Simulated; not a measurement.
Valence configurations of the polonium ion Po3+. All-electron calculation, scalar-relativistic Kohn-Sham, PBEsol, spin-polarised, spherical densities, finite nucleus; open shells are filled with parallel spins first (spin-orbit coupling, left out, can overturn this in heavy ions); Fermi nuclear charge, rms radius 5.5628 fm. Program: a radial shooting solver on a logarithmic mesh with Libxc functionals. Energies are relative to [Hg] 6p1; eigenvalues in eV for spin up.

| valence | E (eV) | moment (Bohr magnetons) | e(4f) | e(5d) | e(6p) | e(6s) |
|---|---|---|---|---|---|---|
| [Hg] 6p1 | 0.000 | 1 | -202.50 | -62.191 | -30.505 | -44.126 |
| [Xe] 4f14 5d10 6p3 | 25.870 | 3 | -205.92 | -65.412 | -32.804 | - |
| [Xe] 4f13 5d10 6s2 6p2 | 181.13 | 3 | -224.90 | -69.685 | -33.000 | -47.530 |
| [Xe] 4f14 5d10 6s1 6p2 | 11.955 | 3 | -204.18 | -63.922 | -31.976 | -45.832 |
| [Xe] 4f12 5d10 6s2 6p3 | 381.05 | 5 | -247.89 | -77.326 | -35.325 | -50.798 |
| [Xe] 4f12 5d9 6s2 6p4 | 426.18 | 5 | -255.39 | -82.963 | -36.787 | -53.123 |
| [Xe] 4f13.5 5d10 6p3.5 | 116.07 | 3 | -217.08 | -69.073 | -33.688 | - |
| [Xe] 4f13.5 5d10 6s2 6p1.5 | 88.261 | 2 | -213.63 | -65.919 | -31.779 | -45.849 |
| [Xe] 4f12.5 5d10 6s2 6p2.5 | 278.70 | 4 | -236.32 | -73.487 | -34.179 | -49.177 |
| [Xe] 4f14 5d9 6s2 6p2 | 32.643 | 3 | -209.58 | -67.737 | -32.766 | -47.165 |

NIST lists [Hg] 6p1 as the ground configuration; this level of theory agrees among the configurations tried. The energies are those of spherical high-spin densities, not of single terms.

Time and hardware: 10 timed runs behind this took 0.36 to 0.38 s of wall time each (median 0.38 s), on one thread (processor not recorded).
